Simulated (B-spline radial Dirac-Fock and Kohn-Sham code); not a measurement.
X-ray form factors of uranium in several charge states

Method: Dirac-Fock orbitals of the configuration average with a finite nucleus. Computed with a radial B-spline solver.

Configurations: U³²⁺ [Kr] 4d10 4f14; U³³⁺ [Kr] 4d10 4f13; U³⁴⁺ [Kr] 4d10 4f12. The first column is f₀ of U³²⁺, the others are differences from it.

```csv
s (Å⁻¹),U³²⁺,Δ U³³⁺,Δ U³⁴⁺
0,60.000,-1.000,-2.000
0.05,59.913,-0.996,-1.993
0.1,59.654,-0.985,-1.971
0.15,59.226,-0.967,-1.936
0.2,58.635,-0.943,-1.888
0.25,57.887,-0.912,-1.827
0.3,56.992,-0.876,-1.756
0.35,55.961,-0.834,-1.675
0.4,54.805,-0.789,-1.585
0.45,53.538,-0.740,-1.489
0.5,52.175,-0.689,-1.388
0.6,49.216,-0.582,-1.176
0.7,46.046,-0.474,-0.963
0.8,42.782,-0.371,-0.759
0.9,39.528,-0.278,-0.572
1,36.373,-0.197,-0.409
1.1,33.388,-0.129,-0.272
1.2,30.625,-0.074,-0.161
1.4,25.875,-0.003,-0.014
1.6,22.189,+0.030,+0.056
```
